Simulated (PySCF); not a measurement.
# Input and output

[Ac(H2O)3]3+ (singlet). PySCF 2.14.0, RKS CAM-B3LYP, Ac Stuttgart RSC 1997 with ECP60, O def2-SVP, H def2-SVP; non-relativistic Hamiltonian with scalar-relativistic core potentials where named; density fitting; no spin-orbit coupling. Purpose: singlet excitations, Tamm-Dancoff CAM-B3LYP.

```python
mol = gto.M(atom='''
Ac     0.00000    -0.00000     0.00000
O      2.48164     0.00001    -0.00000
H      3.09715    -0.74775     0.17623
H      3.09714     0.74778    -0.17623
O     -1.24083     2.14916     0.00000
H     -0.90100     3.05609     0.17623
H     -2.19617     2.30831    -0.17623
O     -1.24081    -2.14917    -0.00000
H     -2.19615    -2.30833     0.17623
H     -0.90097    -3.05609    -0.17623''',
    basis={'Ac': 'Stuttgart RSC 1997', 'O': 'def2-SVP', 'H': 'def2-SVP'},
    ecp={'Ac': 'Stuttgart RSC 1997'},
    charge=3, spin=0)
mf = dft.RKS(mol, xc='CAMB3LYP')
mf.grids.atom_grid = (50, 194)  # f atoms: unpruned, at least (60, 302)
mf = mf.density_fit()  # fitting sets: Ac AutoAux, O def2-universal-JKFIT, H def2-universal-JKFIT
mf.conv_tol = 1e-08; mf.max_cycle = 55
mf.kernel(dm0)  # dm0: converged density of the relaxed state
td = mf.TDA(); td.nstates = 8; td.kernel()
```

Run from Python with OMP_NUM_THREADS=4; the lines above give its settings. Where DIIS fails, smearing, a level shift and second-order steps follow.
It took 2.5 min on 4 threads of Arm Neoverse V1, on a shared host, from an already converged density.

(1) Where do the frontier levels lie, over both spins?

(2) What does the SCF print?

(3) What are the Mulliken charges and spins?

(4) Which singlet excitations follow (Tamm-Dancoff, 8 states)?

The geometry was relaxed with PBE0 (Ac Stuttgart RSC 1997 with ECP60, O def2-SVP, H def2-SVP).

## Answers

(1) HOMO -25.73 eV, LUMO -14.81 eV. 

(2) 
```
init E= -603.629416253339
cycle= 1 E= -603.63067117738  delta_E= -0.00125  |g|= 0.0337  |ddm|= 0.885
cycle= 2 E= -603.630583450782  delta_E= 8.77e-05  |g|= 0.0413  |ddm|= 0.135
cycle= 3 E= -603.630882483964  delta_E= -0.000299  |g|= 0.00119  |ddm|= 0.0251
cycle= 4 E= -603.63088278144  delta_E= -2.97e-07  |g|= 0.000411  |ddm|= 0.0113
cycle= 5 E= -603.630882809125  delta_E= -2.77e-08  |g|= 4.73e-05  |ddm|= 0.00398
cycle= 6 E= -603.630882809884  delta_E= -7.59e-10  |g|= 7.16e-06  |ddm|= 0.000152
Extra cycle  E= -603.630882809899  delta_E= -1.52e-11  |g|= 3.32e-06  |ddm|= 4.46e-05
converged SCF energy = -603.630882809899
```

(3) 
| atom | charge (e) | spin (e) |
| --- | --- | --- |
| Ac1 | 2.024 | 0.000 |
| O2 | -0.318 | 0.000 |
| H3 | 0.322 | 0.000 |
| H4 | 0.322 | 0.000 |
| O5 | -0.318 | 0.000 |
| H6 | 0.322 | 0.000 |
| H7 | 0.322 | 0.000 |
| O8 | -0.318 | 0.000 |
| H9 | 0.322 | 0.000 |
| H10 | 0.322 | 0.000 |

(4) 
| state | eV | oscillator strength |
| --- | --- | --- |
| 1 | 7.72 | 0.0277 |
| 2 | 7.88 | 0.0004 |
| 3 | 7.88 | 0.0004 |
| 4 | 8.54 | 0.0039 |
| 5 | 8.54 | 0.0039 |
| 6 | 8.63 | 0.0002 |
| 7 | 8.70 | 0.0382 |
| 8 | 8.70 | 0.0382 |
